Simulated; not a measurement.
Ideal-gas functions of BClF3HSi, SMILES `F[Si](F)(F)BCl` at 400 K and 1 bar, from a frequency run at PBE0-D4/def2-TZVP.

Molar mass 132.35 g/mol, point group Cs (symmetry number 1), electronic degeneracy 1, moments of inertia 128.711, 414.05, 419.301 u Å². Harmonic wavenumbers (cm⁻¹, unscaled): 21, 104, 184, 222, 309, 317, 398, 611, 720, 843, 899, 967, 976, 1090, 2657.

Use S(trans) = R[1.5 ln M + 2.5 ln T − 1.1517]; rotational temperatures θ = 24.2544 K / I; S(rot) = R[ln(√π/σ · √(T³/θAθBθC)) + 1.5]; for each mode x = 1.438777 ν̃/T, S = R[x/(eˣ − 1) − ln(1 − e⁻ˣ)] and H = RT x/(eˣ − 1); 1 cm⁻¹ = 0.0119627 kJ/mol; R = 8.31446 J/(mol·K).

Q: By hand: the entropy, in J/(mol·K).

A: Translation 175.9. Rotation: θ = 0.1884, 0.0586, 0.0578 K, giving 122.5. Vibration, mode by mode: 29.79, 16.54, 11.90, 10.40, 7.85, 7.66, 6.01, 3.26, 2.40, 1.69, 1.44, 1.18, 1.15, 0.83, 0.01, in all 102.1. Electronic 0.0. Sum 400.5 J/(mol·K).

Q: By hand: H − E and G − E in kJ/mol, counted from the electronic energy.

A: Zero-point energy ½ × 10318 × 0.0119627 = 61.7; thermal vibration 19.1; translation, rotation and pV give 4 RT = 13.3. H − E = 94.1 kJ/mol, and G − E = 94.1 − 400 × 400.5/1000 = -66.1 kJ/mol.

Vibration gives 25 % of the entropy, 46.3 J/(mol·K) of it from the modes under 150 cm⁻¹: soft modes count most, and the harmonic formula is weakest for them. The sum counts one conformer and one mirror image; others add a mixing term.

Wall times of runs on this molecule (7 atoms): PBE0-D4/def2-TZVP relaxation, 2.1 min; PBE0-D4/def2-TZVP vibrational analysis, 2.5 min. They ran on 4 threads of Arm Neoverse N1. The hosts were shared, and the program was a development build.
